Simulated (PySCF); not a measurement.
One formula, C2H13NSi3, several structures.

PySCF, wB97X-D/def2-SVPD, density fitting, gas phase; each molecule at its own GFN2-xTB geometry, one conformer. Singlet excitations by full TDDFT with frozen cores and triplets by Tamm–Dancoff TDDFT. 

Torsions of the conformers computed, which needn't be the lowest (atom-mapped SMILES):
- `[CH3:1][NH:2][SiH2:3][CH:4]([SiH3:5])[SiH3:6]`: C1–N2–Si3–C4 177°, N2–Si3–C4–Si5 -179°
- `[CH3:1][SiH2:2][N:3]([SiH3:4])[SiH2:5][CH3:6]`: C1–Si2–N3–Si4 -173°, Si2–N3–Si5–C6 177°
- `[CH3:1][Si@@:2]([NH2:3])([SiH3:4])[CH2:5][SiH3:6]`: C1–Si2–C5–Si6 -61°, H–N3–Si2–C1 -170°, H–N3–Si2–C1 52°
- `[CH3:1][SiH:2]([CH3:3])[N:4]([SiH3:5])[SiH3:6]`: C1–Si2–N4–Si5 177°
- `[CH3:1][CH2:2][SiH2:3][N:4]([SiH3:5])[SiH3:6]`: C1–C2–Si3–N4 -55°, C2–Si3–N4–Si5 -51°
- `[CH3:1][N:2]([CH3:3])[SiH2:4][SiH2:5][SiH3:6]`: C1–N2–Si4–Si5 -74°, N2–Si4–Si5–Si6 18°
- `[CH3:1][NH:2][SiH2:3][SiH2:4][CH2:5][SiH3:6]`: C1–N2–Si3–Si4 179°, N2–Si3–Si4–C5 -154°, Si3–Si4–C5–Si6 70°

Reference: `CN[SiH2]C([SiH3])[SiH3]`, with HOMO energy -8.68 eV, LUMO energy 1.87 eV, lowest singlet excitation 6.11 eV, lowest triplet excitation 5.94 eV, mean polarisability 112.3 au and dipole moment 1.62 D.

Changes against it:

```tsv
molecule	Δ electronic energy (kcal/mol)	Δ HOMO energy (eV)	Δ LUMO energy (eV)	Δ lowest singlet excitation (eV)	Δ lowest triplet excitation (eV)	Δ mean polarisability (au)	Δ dipole moment (D)
C[SiH](C)N([SiH3])[SiH3]	-35.2	-0.38	-0.07	+0.25	+0.17	-5.0	-0.87
CC[SiH2]N([SiH3])[SiH3]	-22.6	-0.57	-0.24	+0.25	+0.16	-4.7	-0.94
CN(C)[SiH2][SiH2][SiH3]	+16.7	+0.64	-0.78	-1.17	-1.29	+7.1	-1.02
CN[SiH2][SiH2]C[SiH3]	+4.9	+0.08	-0.61	-0.63	-0.67	+3.5	-0.62
```

Rows whose labels were lost:

```tsv
row	Δ electronic energy (kcal/mol)	Δ HOMO energy (eV)	Δ LUMO energy (eV)	Δ lowest singlet excitation (eV)	Δ lowest triplet excitation (eV)	Δ mean polarisability (au)	Δ dipole moment (D)
P	-16.5	-0.15	-0.06	+0.07	-0.30	+3.5	-0.24
Q	-35.1	-0.36	+0.01	+0.28	+0.23	-4.9	-0.96
```

Task: Which row belongs to which of `C[SiH2]N([SiH3])[SiH2]C` and `C[Si@@](N)([SiH3])C[SiH3]`?

Result: P = `C[Si@@](N)([SiH3])C[SiH3]` and Q = `C[SiH2]N([SiH3])[SiH2]C`. P and Q are told apart most clearly by the electronic energy (-16.5 against -35.1 kcal/mol); Q comes close to the labelled row of `C[SiH](C)N([SiH3])[SiH3]` in every column.

Note: wB97X-D ran without an empirical dispersion term, which enters the total energy and its gradient alone.

Timing: 7 timed runs behind this (TDDFT wB97X-D/def2-SVPD; inputs of 19 atoms) took 96 s to 3.9 min of wall time each (median 2.6 min), on one thread of various Arm Neoverse and Intel Xeon processors. The hosts were shared, so the times are rough.
